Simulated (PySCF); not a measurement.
## Substituent effects on chemical shifts

Parent skeleton `[SiH3:1][NH:2][GeH3:3]`; one hydrogen on atom 2 is replaced by X. Hydrogens on one atom are averaged.

Theory: PBE0-D3(BJ)/def2-SVP geometry, shielding tensors at PBE0/pcSseg-1 (GIAO), in PySCF (single conformer, non-relativistic, no solvent, one averaged value for each set of equivalent atoms).

δ = σ(ref) − σ, references computed at the same level: $^{29}$Si (σ = 351.99 ppm), $^{1}$H (σ = 31.27 ppm) vs TMS; $^{15}$N (σ = 265.67 ppm) against NH3; GeMe4 for $^{73}$Ge (σ = 1330.28 ppm).

Parent (X = H): Si1 -46.7, N2 -11.4, Ge3 -125.0, H(Si1) 4.75, H(Ge3) 4.78 ppm. Effects are Δδ = δ(X) − δ(H), positive for deshielding.

Known members:
| X | Si1 | N2 | Ge3 | H(Si1) | H(Ge3) |
| --- | --- | --- | --- | --- | --- |
| iPr | +0.7 | +32.1 | -37.2 | -0.06 | -0.08 |
| BMe2 | +0.7 | +98.4 | -11.3 | +0.00 | +0.06 |
| CH3 | +5.5 | +7.7 | +15.9 | -0.08 | -0.06 |

Four more derivatives gave (Δδ, ppm):
```json
{"compound": "1", "Si1": "-5.4", "N2": "+124.2", "Ge3": "-50.8", "H(Si1)": "-0.05", "H(Ge3)": "-0.08"}
{"compound": "2", "Si1": "+6.0", "N2": "+69.0", "Ge3": "-25.1", "H(Si1)": "-0.03", "H(Ge3)": "-0.04"}
{"compound": "3", "Si1": "+1.9", "N2": "+25.2", "Ge3": "+11.2", "H(Si1)": "-0.04", "H(Ge3)": "-0.01"}
{"compound": "4", "Si1": "+11.3", "N2": "+13.2", "Ge3": "+23.8", "H(Si1)": "-0.01", "H(Ge3)": "+0.05"}
```

Problem. Their substituents are CH2CF3, CHO, nPr, vinyl. Which is which?

Solution. 1: X = CHO (O=C[N]([SiH3])[GeH3]); 2: X = vinyl (C=C[N]([SiH3])[GeH3]); 3: X = nPr (CCC[N]([SiH3])[GeH3]); 4: X = CH2CF3 (FC(F)(F)C[N]([SiH3])[GeH3]).

Experimental scales use liquid or dissolved standards, which lie at an offset from isolated NH3 (liquid NH3: subtract about 20 ppm).

Run times: 8 timed runs behind this (PBE0/pcSseg-1 NMR shielding; inputs of 10 to 19 atoms) needed 8.4 to 49 s of wall time each (median 24 s), on one thread of Arm Neoverse V1 or Arm Neoverse V2 (where recorded). Some hosts were shared with other jobs.
